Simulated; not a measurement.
Reactions of `C[O][GeH]([SH])[Cl]`.

Gas-phase electronic energies from the program, PBE0-D4/def2-TZVP geometries. CCSD(T)/CBS adds triple-zeta CCSD(T) − MP2 to the extrapolated MP2 energy (def2 sets, frozen cores). This one scheme is used for every species, atoms too. Double bonds are as drawn, so ΔE can hold a change between cis and trans. Functionals use def2-TZVPP. B3LYP here is the variant with VWN-RPA as its local correlation; programs differ in this. No spin–orbit coupling; open shells (•) take unrestricted orbitals. Spin–orbit coupling would lower the free atoms: a little for C, Cl, O, S; clearly for Ge. Bonds to Ge, Mg are less sure, by a few kJ/mol each and by 10 to 20 or more in all where they break to atoms, as the def2 sets lack core-valence functions. Scalar relativity is left out up to krypton. Each species was taken in one conformer, which may not be the lowest.

| reaction | B3LYP-D4 (kcal/mol) |
| --- | --- |
| `C[O][GeH]([SH])[Cl]` + `F[C@H]1C[C@@H]1F` → `C[O][Ge]([F])([SH])[Cl]` + `FC1CC1` | -35.4 |
| `C[O][GeH]([SH])[Cl]` + `[F][MgH]` → `C[O][GeH2][SH]` + `[F][Mg][Cl]` | -25.4 |
| `C[O][GeH]([SH])[Cl]` + H₂ → `C[O][GeH2][Cl]` + H₂S | 11.3 |
| `C[O][GeH]([SH])[Cl]` → C• + Cl• + Ge• + 5 H• + O• + S• | 790.4 |
| `C[O][GeH]([SH])[Cl]` + `C/C=C(/C)F` → `[CH3][GeH]([SH])[Cl]` + `C/C=C(\F)OC` | 13.9 |
| `C[O][GeH]([SH])[Cl]` + CH₃NH₂ → `C[NH][GeH]([Cl])[O]C` + H₂S | 8.4 |
| `C[O][GeH]([SH])[Cl]` + HCl → `[SH][GeH]([Cl])[Cl]` + CH₃OH | -6.8 |
| `C[O][GeH]([SH])[Cl]` → `[SH][GeH2][Cl]` + `C=O` | 33.9 |
| `C[O][GeH]([SH])[Cl]` + `COC=N` → `C[O][GeH]([SH])[O]C` + `N=CCl` | 22.1 |
| `C[O][GeH]([SH])[Cl]` + H₂ → `[SH][GeH2][Cl]` + CH₃OH | 6.1 |

Q: Give the CCSD(T)/CBS values in the same order. (An estimate is asked.)

A: the program gave: -37.4, -27.2, 10.9, 799.2, 14.5, 7.4, -6.2, 35.8, 20.9, 5.9 kcal/mol.

Largest T1 diagnostic: 0.015, for `C=O`.

Wall times of runs on species here (2 to 14 atoms): PBE0-D4/def2-TZVPP single point (23 runs), 0.05 to 6.5 s each on 2 to 4 threads, plus one NVIDIA H100 GPU for 3 of the runs; PBE0-D4/def2-TZVP vibrational analysis (17 runs), 0.15 to 98 s each on 2 to 4 threads, plus one NVIDIA H100 GPU for 3 of the runs. They ran on various AMD EPYC, Arm Neoverse and Intel Xeon processors (where recorded). Some hosts and some GPUs were shared, and the program was a development build.
